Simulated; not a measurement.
Values are calculated unless marked as measured or tabulated.
Question: The mean radii <r> (bohr) of the occupied orbitals of an atom or ion are listed with their occupations. Code: a radial shooting solver on a logarithmic mesh with Libxc functionals. Model: scalar-relativistic Kohn-Sham, PBE, spin-polarised, spherical densities, point nucleus.

| orbital | occ. | <r> |
|---|---|---|
| 1s up | 1 | 0.01503 |
| 1s down | 1 | 0.01503 |
| 2s up | 1 | 0.06322 |
| 2s down | 1 | 0.06322 |
| 2p up | 3 | 0.05800 |
| 2p down | 3 | 0.05800 |
| 3s up | 1 | 0.1631 |
| 3s down | 1 | 0.1631 |
| 3p up | 3 | 0.1660 |
| 3p down | 3 | 0.1660 |
| 3d up | 5 | 0.1506 |
| 3d down | 5 | 0.1506 |
| 4s up | 1 | 0.3565 |
| 4s down | 1 | 0.3565 |
| 4p up | 3 | 0.3816 |
| 4p down | 3 | 0.3816 |
| 4d up | 5 | 0.3987 |
| 4d down | 5 | 0.3986 |
| 4f up | 7 | 0.4069 |
| 4f down | 7 | 0.4066 |
| 5s up | 1 | 0.7663 |
| 5s down | 1 | 0.7658 |
| 5p up | 3 | 0.8653 |
| 5p down | 3 | 0.8641 |
| 5d up | 5 | 1.053 |
| 5d down | 4 | 1.047 |
| 6s up | 1 | 1.713 |
| 6s down | 1 | 1.706 |
| 6p up | 3 | 2.031 |

Name the element and its charge. Open shells, if any, are filled with parallel spins first.

Answer: Z = 86, radon, charge +4: Rn4+ in [Xe] 4f14 5d9 6s2 6p3. The 1s radius gives Z: for a bare nucleus <r> = (2 gamma + 1)/(2Z) with gamma = sqrt(1 - (Z/c)^2), 0.01487 bohr for Z = 86, and screening makes it slightly larger (0.01503 here). The occupations add up to 82, and the charge is Z minus that.

Run time: the calculation behind this took 0.45 s on one thread (processor not recorded).
